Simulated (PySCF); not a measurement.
## Spinor energies of Pu⁹³⁺ (plutonium, charge +93)

Start: 1s1; 1s1/2 filled at m_j = +1/2. Calculated with PySCF 2.14 in an even-tempered Gaussian basis (14 s from 400 bohr⁻², ratio 2.4; 12 p from 520 bohr⁻², ratio 2.4; 3 d from 1600 bohr⁻², ratio 2.6; 3 f from 2400 bohr⁻², ratio 2.6): generalised Hartree-Fock with the X2C-1e Hamiltonian and a Gaussian nucleus; one run each with spin-orbit coupling (SO) switched off, then screened by Boettger's factors.

| spinor shell | electrons | ε, spin-free (eV) | ε, screened SO (eV) | weight of nominal j (screened SO) | rms radius, screened SO (bohr) |
| --- | --- | --- | --- | --- | --- |
| 1s1/2 | 1 | -138934.3 | -138934.3 | 1.000 | 0.0146 |

```json
{"quantity": "E (hartree)", "spin-free": "-5105.74174", "screened SO": "-5105.74174"}
{"quantity": "M_J", "spin-free": "1/2", "screened SO": "1/2"}
{"quantity": "⟨J²⟩", "spin-free": "0.750", "screened SO": "0.750"}
{"quantity": "⟨L²⟩", "spin-free": "0.000", "screened SO": "0.000"}
{"quantity": "⟨S²⟩", "spin-free": "0.750", "screened SO": "0.750"}
```

Breit and QED terms are absent; they matter most for the inner s and p1/2 levels.

Densities and radii are taken from the X2C orbitals without a picture-change correction, which distorts them close to the nucleus.

Without spin-orbit coupling the j labels of p, d and f shells carry no meaning; the spin-free column gives the mean over the occupied spinors of each nl shell.
